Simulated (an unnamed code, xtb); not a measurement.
C5H8NS+: 4 structures ranked

4 gas-phase structures of C5H8NS+, from a drawn sample of its isomers (lower ones may exist). Each was relaxed with GFN2-xTB:

A. `[NH3+]Cc1cccs1`, a singlet
B. `Cc1csc[n+]1C`, a singlet
C. `Cc1c[n+](C)cs1`, a singlet
D. `CC[n+]1ccsc1`, a singlet

Q: Estimate their order in r2SCAN-D4/def2-SVP//GFN2-xTB energy at these geometries, lowest first.

A: Calculated order at r2SCAN-D4/def2-SVP//GFN2-xTB: B (0.0), C (2.2), D (23.2), A (38.0) kJ/mol. Less than 1 kcal/mol parts B and C, so the order within that pair means little.

Energies above the lowest of each column, in kJ/mol; the last columns are at r2SCAN-D4/def2-SVP geometries:

```json
{"structure": "B", "GFN2-xTB": "0.0", "HF/STO-3G": "0.0", "r2SCAN-D4/def2-SVP//GFN2-xTB": "0.0", "r2SCAN-D4/def2-SVP": "0.0", "CCSD(T)/def2-SVP + ΔMP2/def2-TZVPP": "0.0"}
{"structure": "C", "GFN2-xTB": "2.4", "HF/STO-3G": "2.0", "r2SCAN-D4/def2-SVP//GFN2-xTB": "2.2", "r2SCAN-D4/def2-SVP": "2.2", "CCSD(T)/def2-SVP + ΔMP2/def2-TZVPP": "5.1"}
{"structure": "D", "GFN2-xTB": "23.0", "HF/STO-3G": "14.2", "r2SCAN-D4/def2-SVP//GFN2-xTB": "23.2", "r2SCAN-D4/def2-SVP": "21.4", "CCSD(T)/def2-SVP + ΔMP2/def2-TZVPP": "15.7"}
{"structure": "A", "GFN2-xTB": "137.2", "HF/STO-3G": "118.1", "r2SCAN-D4/def2-SVP//GFN2-xTB": "38.0", "r2SCAN-D4/def2-SVP": "35.7", "CCSD(T)/def2-SVP + ΔMP2/def2-TZVPP": "34.0"}
```

Every level run on B puts it lowest or level with the lowest. Flexible structures stand in one conformer each, not always the lowest. ΔMP2 is the change of the MP2 energy from the smaller to the larger basis.

Over these structures GFN2-xTB departs from r2SCAN-D4/def2-SVP//GFN2-xTB by 37.2 kJ/mol on average once a common shift is removed. The r2SCAN-D4/def2-SVP//GFN2-xTB energy: about 2.1 s on a shared host (unnamed code, xtb 6.7.1).

Hardware used for the timed runs behind this: 4 threads of Arm Neoverse V1. The machines were shared, and the unnamed code was a development build.
